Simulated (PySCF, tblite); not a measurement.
Isomers of C5H13NOSi. Computed values, GFN2-xTB/tblite, gas phase, harmonic and unscaled. This tight-binding method is rough: wavenumbers can miss measured ones by several per cent, in bad cases by 10 to 20. Modes of hydrogen on silicon can be 10 to 20 % off. One conformer each.

Electronic energies: PBE0/pcSseg-1 single points on the GFN2-xTB geometries (PySCF, gas phase).

```tsv
SMILES	electronic energy, lowest = 0 (kcal/mol)
CCO[SiH2][C@@H]1CCN1	54.7
CCN[SiH2][C@H](C)C=O	36.7
CC[C@@H]1CCO[Si@@H]1N	0.0
COC[C@@H]1CN[SiH2]C1	40.6
CC/C=C\CO[SiH2]N	26.0
```

Q: How do GFN2-xTB zero-point energies change the relative energies?

A: 
```csv
SMILES,ZPE (kcal/mol),of it from modes above 1550 cm⁻¹,electronic (kcal/mol),"with ZPE, lowest = 0 (kcal/mol)",lowest mode (cm⁻¹),rings
CC[C@@H]1CCO[Si@@H]1N,111.6,55.7,0.0,0.0,68,1
CC/C=C\CO[SiH2]N,107.8,57.5,26.0,22.3,8,0
CCN[SiH2][C@H](C)C=O,107.5,56.3,36.7,32.6,27,0
COC[C@@H]1CN[SiH2]C1,109.2,53.1,40.6,38.2,70,1
CCO[SiH2][C@@H]1CCN1,109.2,53.7,54.7,52.3,25,1
```

The zero-point energies span 4.1 kcal/mol, from `CCN[SiH2][C@H](C)C=O` to `CC[C@@H]1CCO[Si@@H]1N`. The order is unchanged.

Q: And how do the electronic energies of GFN2-xTB itself compare?

A: `CC[C@@H]1CCO[Si@@H]1N` 0.0; `CC/C=C\CO[SiH2]N` 16.4; `CCN[SiH2][C@H](C)C=O` 40.1; `COC[C@@H]1CN[SiH2]C1` 32.6; `CCO[SiH2][C@@H]1CCN1` 30.8 kcal/mol, lowest = 0. Against the energies above, taken from the same isomer `CC[C@@H]1CCO[Si@@H]1N`, the largest difference is 23.9 kcal/mol.

Q: What do entropy and thermal enthalpy add at 298.15 K and 1 bar (rigid rotor, harmonic oscillator, one conformer each)?

A: 
```
               SMILES  point group  symmetry number  S (cal/(mol K))  H − H(0) (kcal/mol)  ZPE + H − H(0) − TS (kcal/mol)
CC[C@@H]1CCO[Si@@H]1N           C1                1             96.6                 6.91                            89.7
 CCN[SiH2][C@H](C)C=O           C1                1            108.3                 7.97                            83.2
 COC[C@@H]1CN[SiH2]C1           C1                1             96.9                 6.83                            87.1
 CCO[SiH2][C@@H]1CCN1           C1                1            104.0                 7.16                            85.4
```

Not tabulated: `CC/C=C\CO[SiH2]N` (lowest mode only 8 cm⁻¹).

Wall time of the runs with 21 atoms in the input: PBE0/pcSseg-1 NMR shielding in PySCF (5 runs), 72 s to 1.7 min each. They ran on one thread of various Arm Neoverse and Intel Xeon processors. Each time covers all that its run computed. The hosts were shared with other jobs, which can slow a run.
